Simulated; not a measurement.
Relaxation of HfCl2(OSiH3) (reference geometry (rough xTB geometry)). Method: PBE0/def2-TZVP with def2 ECPs, unrestricted.

Input:
```yaml
crystal:
  periodic: [false, false, false]
  atoms:
    - { symbol: Hf, position_ang: [0.4776, 0.2765, 1.7184] }
    - { symbol: Cl, position_ang: [0.3334, -0.8092, 3.6281] }
    - { symbol: Cl, position_ang: [1.3884, 2.2568, 2.0315] }
    - { symbol: O, position_ang: [-0.1448, -0.2041, 0.0445] }
    - { symbol: Si, position_ang: [-0.4515, -0.3485, -1.5433] }
    - { symbol: H, position_ang: [0.0431, 0.864, -2.2042] }
    - { symbol: H, position_ang: [-1.9054, -0.4917, -1.6693] }
    - { symbol: H, position_ang: [0.2591, -1.5437, -2.0058] }
basis:
  gaussian: { orbitals: def2-TZVP }
hamiltonian:
  xc: pbe0
magnetization:
  spin_polarized: true
  initial_magnetization: 1
relax:
  f_tol: 0.004
  max_steps: 150
  escape_saddle: false
```

Output:

```
[...]
these checks for a lower state are left out or cut short: starts, cluster_reference, orbital_swaps, neighbouring_geometries, increment
integrals: 0.15 GiB planned
1480 factors; their error is unknown
mean field: 1.90 GiB planned
mean field -36319.77526183 eV, -1334.7271224444 hartree, gradient 2.0e-5 eV, S^2 0.752598; 0 other end points of the search recorded, 0 dependent functions left out
the calculation of the forces begins
reference -36319.77530601 eV, -1334.7271240679 hartree; 36, 35 occupied and 164, 165 virtual orbitals, 1480 factors
relax step   2: F+E_penalty+E_count = -36319.77526183 eV  Δ(F+E_penalty+E_count) = -5.488e-1 eV  max|allowed force component| = 5.298e-1 eV/Å  Δτ_max = 0.1949 Å  (42 SCF iters, accepted)
these checks for a lower state are left out or cut short: starts, cluster_reference, orbital_swaps, neighbouring_geometries, increment
integrals: 0.15 GiB planned
1480 factors; their error is unknown
mean field: 1.90 GiB planned
mean field evaluation 32: about -36319.8166 eV, gradient 2.6e-5 eV
mean field -36319.81657724 eV, -1334.7286407575 hartree, gradient 2.6e-5 eV, S^2 0.752607; 0 other end points of the search recorded, 0 dependent functions left out
the calculation of the forces begins
reference -36319.81662141 eV, -1334.7286423808 hartree; 36, 35 occupied and 164, 165 virtual orbitals, 1480 factors
relax step   3: F+E_penalty+E_count = -36319.81657724 eV  Δ(F+E_penalty+E_count) = -4.132e-2 eV  max|allowed force component| = 3.387e-1 eV/Å  Δτ_max = 0.1358 Å  (42 SCF iters, accepted)
these checks for a lower state are left out or cut short: starts, cluster_reference, orbital_swaps, neighbouring_geometries, increment
integrals: 0.15 GiB planned
1480 factors; their error is unknown
mean field: 1.91 GiB planned
mean field -36319.82163896 eV, -1334.7288267726 hartree, gradient 1.6e-5 eV, S^2 0.752604; 0 other end points of the search recorded, 0 dependent functions left out
the calculation of the forces begins
reference -36319.82168320 eV, -1334.7288283982 hartree; 36, 35 occupied and 164, 165 virtual orbitals, 1480 factors
relax step   4: F+E_penalty+E_count = -36319.82163896 eV  Δ(F+E_penalty+E_count) = -5.062e-3 eV  max|allowed force component| = 1.129e-1 eV/Å  Δτ_max = 0.0503 Å  (38 SCF iters, accepted)
these checks for a lower state are left out or cut short: starts, cluster_reference, orbital_swaps, neighbouring_geometries, increment
integrals: 0.15 GiB planned
1480 factors; their error is unknown
mean field: 1.90 GiB planned
mean field -36319.82588942 eV, -1334.7289829739 hartree, gradient 2.5e-5 eV, S^2 0.752599; 0 other end points of the search recorded, 0 dependent functions left out
the calculation of the forces begins
reference -36319.82593370 eV, -1334.7289846011 hartree; 36, 35 occupied and 164, 165 virtual orbitals, 1480 factors
relax step   5: F+E_penalty+E_count = -36319.82588942 eV  Δ(F+E_penalty+E_count) = -4.250e-3 eV  max|allowed force component| = 8.347e-2 eV/Å  Δτ_max = 0.0624 Å  (37 SCF iters, accepted)
these checks for a lower state are left out or cut short: starts, cluster_reference, orbital_swaps, neighbouring_geometries, increment
integrals: 0.15 GiB planned
1480 factors; their error is unknown
mean field: 1.90 GiB planned
mean field -36319.82840185 eV, -1334.7290753042 hartree, gradient 1.6e-5 eV, S^2 0.752607; 0 other end points of the search recorded, 0 dependent functions left out
the calculation of the forces begins
reference -36319.82844609 eV, -1334.7290769298 hartree; 36, 35 occupied and 164, 165 virtual orbitals, 1480 factors
relax step   6: F+E_penalty+E_count = -36319.82840185 eV  Δ(F+E_penalty+E_count) = -2.512e-3 eV  max|allowed force component| = 2.038e-1 eV/Å  Δτ_max = 0.1783 Å  (42 SCF iters, accepted)
these checks for a lower state are left out or cut short: starts, cluster_reference, orbital_swaps, neighbouring_geometries, increment
integrals: 0.15 GiB planned
1480 factors; their error is unknown
mean field: 1.90 GiB planned
mean field -36319.83070067 eV, -1334.7291597840 hartree, gradient 2.5e-5 eV, S^2 0.752600; 0 other end points of the search recorded, 0 dependent functions left out
the calculation of the forces begins
reference -36319.83074492 eV, -1334.7291614104 hartree; 36, 35 occupied and 164, 165 virtual orbitals, 1480 factors
relax step   7: F+E_penalty+E_count = -36319.83070067 eV  Δ(F+E_penalty+E_count) = -2.299e-3 eV  max|allowed force component| = 9.770e-2 eV/Å  Δτ_max = 0.0524 Å  (37 SCF iters, accepted)
these checks for a lower state are left out or cut short: starts, cluster_reference, orbital_swaps, neighbouring_geometries, increment
integrals: 0.15 GiB planned
1480 factors; their error is unknown
mean field: 1.90 GiB planned
mean field evaluation 64: about -36319.7106 eV, gradient 3.7e-2 eV
mean field -36319.83153064 eV, -1334.7291902851 hartree, gradient 1.8e-5 eV, S^2 0.752598; 0 other end points of the search recorded, 0 dependent functions left out
the calculation of the forces begins
reference -36319.83157486 eV, -1334.7291919102 hartree; 36, 35 occupied and 164, 165 virtual orbitals, 1480 factors
relax step   8: F+E_penalty+E_count = -36319.83153064 eV  Δ(F+E_penalty+E_count) = -8.300e-4 eV  max|allowed force component| = 3.460e-3 eV/Å  Δτ_max = 0.0257 Å  (36 SCF iters, accepted)
these checks for a lower state are left out or cut short: starts, cluster_reference, orbital_swaps, neighbouring_geometries, increment
integrals: 0.15 GiB planned
1480 factors; their error is unknown
mean field: 1.90 GiB planned
mean field -36319.83159508 eV, -1334.7291926531 hartree, gradient 1.7e-5 eV, S^2 0.752598; 0 other end points of the search recorded, 0 dependent functions left out
the calculation of the forces begins
reference -36319.83163929 eV, -1334.7291942779 hartree; 36, 35 occupied and 164, 165 virtual orbitals, 1480 factors
relax step   9: F+E_penalty+E_count = -36319.83159508 eV  Δ(F+E_penalty+E_count) = -6.444e-5 eV  max|allowed force component| = 1.247e-2 eV/Å  Δτ_max = 0.0195 Å  (37 SCF iters, accepted)
these checks for a lower state are left out or cut short: starts, cluster_reference, orbital_swaps, neighbouring_geometries, increment
integrals: 0.15 GiB planned
1480 factors; their error is unknown
mean field: 1.90 GiB planned
mean field -36319.83160244 eV, -1334.7291929236 hartree, gradient 2.0e-5 eV, S^2 0.752597; 0 other end points of the search recorded, 0 dependent functions left out
the calculation of the forces begins
reference -36319.83164666 eV, -1334.7291945486 hartree; 36, 35 occupied and 164, 165 virtual orbitals, 1480 factors
relax step  10: F+E_penalty+E_count = -36319.83160244 eV  Δ(F+E_penalty+E_count) = -7.362e-6 eV  max|allowed force component| = 4.295e-3 eV/Å  Δτ_max = 0.0014 Å  (40 SCF iters, accepted)
these checks for a lower state are left out or cut short: starts, cluster_reference, orbital_swaps, neighbouring_geometries, increment
integrals: 0.15 GiB planned
1480 factors; their error is unknown
mean field: 1.90 GiB planned
mean field -36319.83160556 eV, -1334.7291930381 hartree, gradient 2.0e-5 eV, S^2 0.752597; 0 other end points of the search recorded, 0 dependent functions left out
the calculation of the forces begins
reference -36319.83164978 eV, -1334.7291946632 hartree; 36, 35 occupied and 164, 165 virtual orbitals, 1480 factors
relax step  11: F+E_penalty+E_count = -36319.83160556 eV  Δ(F+E_penalty+E_count) = -3.116e-6 eV  max|allowed force component| = 1.623e-3 eV/Å  Δτ_max = 0.0016 Å  (39 SCF iters, accepted)
integrals: 0.15 GiB planned
1480 factors; their error is unknown
mean field: 1.90 GiB planned
mean field evaluation 96: about -36319.6320 eV, gradient 4.2e0 eV
mean field -36319.83160556 eV, -1334.7291930381 hartree, gradient 2.0e-5 eV, S^2 0.752597; 3 other end points of the search recorded, 0 dependent functions left out
the calculation of the forces begins
reference -36319.83164978 eV, -1334.7291946632 hartree; 36, 35 occupied and 164, 165 virtual orbitals, 1480 factors
Total energy: -36319.83164978 eV, -1334.7291946632 hartree
Atom 0 at     0.531940     0.436694     1.797738 Å, force     0.000330     0.000303     0.001256 eV/Å
Atom 1 at     0.147564    -1.144222     3.484813 Å, force    -0.000101    -0.000439     0.000146 eV/Å
Atom 2 at     1.526413     2.525978     2.170055 Å, force     0.000258     0.000464    -0.000130 eV/Å
Atom 3 at     0.001983    -0.001911     0.015259 Å, force    -0.000613    -0.000434    -0.001623 eV/Å
Atom 4 at    -0.451310    -0.371707    -1.525814 Å, force     0.000179     0.000134     0.000580 eV/Å
Atom 5 at    -0.062310     0.738271    -2.430736 Å, force    -0.000043     0.000006    -0.000060 eV/Å
Atom 6 at    -1.922605    -0.560460    -1.566485 Å, force    -0.000053    -0.000018    -0.000201 eV/Å
Atom 7 at     0.228225    -1.622543    -1.944931 Å, force     0.000043    -0.000017     0.000032 eV/Å
Dipole moment:    -0.102164    -0.084282    -0.347187 e Å
```

Vibrations at the relaxed geometry, end of the output:

```
Total energy: -36319.83158637 eV, -1334.7291923332 hartree
Atom 0 at     0.531940     0.436694     1.797738 Å, force     0.000236     0.000189     0.000806 eV/Å
Atom 1 at     0.147564    -1.144222     3.484814 Å, force    -0.000189    -0.000910     0.000770 eV/Å
Atom 2 at     1.526413     2.525978     2.170055 Å, force     0.000424     0.000927    -0.000180 eV/Å
Atom 3 at     0.001983    -0.001911     0.015259 Å, force    -0.000634    -0.000435    -0.001710 eV/Å
Atom 4 at    -0.451310    -0.371707    -1.525814 Å, force     0.000226     0.000253     0.000545 eV/Å
Atom 5 at    -0.062310     0.738271    -2.430736 Å, force    -0.000028     0.000005    -0.000056 eV/Å
Atom 6 at    -1.922605    -0.560460    -1.566485 Å, force    -0.000068    -0.000006    -0.000213 eV/Å
Atom 7 at     0.228225    -1.622543    -1.944931 Å, force     0.000032    -0.000024     0.000038 eV/Å
Dipole moment:    -0.102163    -0.084282    -0.347186 e Å
Vibrations: -6.21 38.08 40.82 81.21 113.22 153.79 356.19 382.04 391.85 723.94 724.10 952.09 953.59 962.16 1040.72 2236.92 2240.52 2240.90 cm⁻¹, zero-point energy 0.845086 eV
```

Outcome: the intended bonds are there, in a shape that is trigonal planar; very flat minimum (lowest mode 6i cm⁻¹; its symmetry is not resolved). Spin–orbit coupling is left out, which matters for heavy atoms. The multiplicity was held at 2; other spin states were not compared, and one may lie lower. <S²> = 0.75. Bonds are judged by distance (1.2 times the sum of covalent radii, 1.32 for bridging hydrogen, 1.5 where pieces are held stiffly; atoms across a flat four-ring of two O, N, S or halogen bridges, and doubly bridged s-block atoms, are not joined).
